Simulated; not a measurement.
Kinetic energies: the exact non-interacting value of the Kohn-Sham orbitals and orbital-free approximations, as 100 (|E| - |E exact|)/|E exact|, negative where the magnitude is too small. Species: Se+ [Ar] 3d10 4s2 4p3; Cs4+ [Kr] 4d10 5s2 5p3; Sm26+ [Kr]; B+ [He] 2s2. All-electron calculation, non-relativistic Kohn-Sham, exchange-only LDA, spin-polarised, spherical densities, point nucleus. Program: a radial shooting solver on a logarithmic mesh with Libxc functionals. Every spin shell is full or empty, so the densities are truly spherical. Functionals are evaluated on that one density, not self-consistently.

\begin{tabular}{lrrrr}
functional & Se+ & Cs4+ & Sm26+ & B+ \\ \hline
exact (hartree) & 2394.77 & 7541.62 & 9709.44 & 23.7860 \\
Thomas-Fermi & -6.02 & -5.17 & -5.18 & -10.38 \\
von Weizsacker & -52.76 & -59.71 & -59.76 & -8.23 \\
TF + vW & +41.21 & +35.11 & +35.06 & +81.39 \\
TF + vW/9 & -0.77 & -0.70 & -0.71 & -0.18 \\
TF + vW/5 & +3.43 & +2.88 & +2.86 & +7.98 \\
LC94 & -0.01 & +0.04 & +0.02 & -0.18 \\
revAPBEK & +0.29 & +0.26 & +0.23 & +0.64 \\
Perdew 92 & -0.76 & -0.69 & -0.70 & -0.16 \\
LKT & +22.23 & +18.48 & +18.46 & +52.75 \\
PG1 & +17.57 & +14.49 & +14.49 & +45.40 \\
\end{tabular}

Cost: 4 timed runs behind this needed 0.12 to 0.3 s of wall time each, on one thread (processor not recorded).
